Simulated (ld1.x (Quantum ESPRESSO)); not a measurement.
Cm: PAW pseudisation with PBEsol, scalar-relativistic reference atom.

* Element: curium
* Generator: ld1.x (Quantum ESPRESSO) 7.5
* Type: PAW
* Functional: PBEsol
* Relativity: scalar-relativistic
* Frozen core: [Xe] 4f14 5d10
* Valence charge: 18
* Reference configuration: 5f7 6s2 6p6 6d1.5 7s1.5 7p0
* Partial waves: 6s (bound): rcut 1.70, rcutus 2.05 bohr; 7s (bound): rcut 1.70, rcutus 2.05 bohr; 6p (bound): rcut 2.30, rcutus 2.65 bohr; 7p (bound, empty): rcut 2.30, rcutus 2.65 bohr; 6d (bound): rcut 2.60, rcutus 3.65 bohr; 6d channel at 2.6 Ry: rcut 2.60, rcutus 3.65 bohr; 5f (bound): rcut 1.00, rcutus 1.35 bohr; 5f channel at 0.85 Ry: rcut 1.00, rcutus 1.35 bohr
* Local potential: all-electron potential smoothed inside 1.25 bohr (lloc = -1)
* Core correction: Bessel-smoothed model core inside 0.70 bohr
* Augmentation charge: PSQ, inside the norm-conserving radii

All-electron outer shells of the reference configuration (PBEsol, scalar-relativistic, ld1.x):

```
shell  level (eV)  outermost node (bohr)  outermost maximum (bohr)
   5p     -247.00                   0.38                      0.65
   5d     -120.58                   0.40                      0.73
   6s      -55.69                   0.72                      1.23
   6p      -25.59                   0.82                      1.49
   5f       -6.41                   0.40                      0.91
   7s       -4.42                   1.60                      3.27
   6d       -1.82                   0.98                      2.28
   7p       -1.04                   2.06                      4.82
```

**Question.** Does the generator finish with these settings?

**Answer.** No. ld1.x (Quantum ESPRESSO) 7.5 stopped with "new_paw_hamiltonian: negative rho": the spherical valence density built from the smooth waves and the augmentation charge turned negative at some radius.

Cost: the calculation behind this lasted 0.24 s of wall time on one thread (processor not recorded).
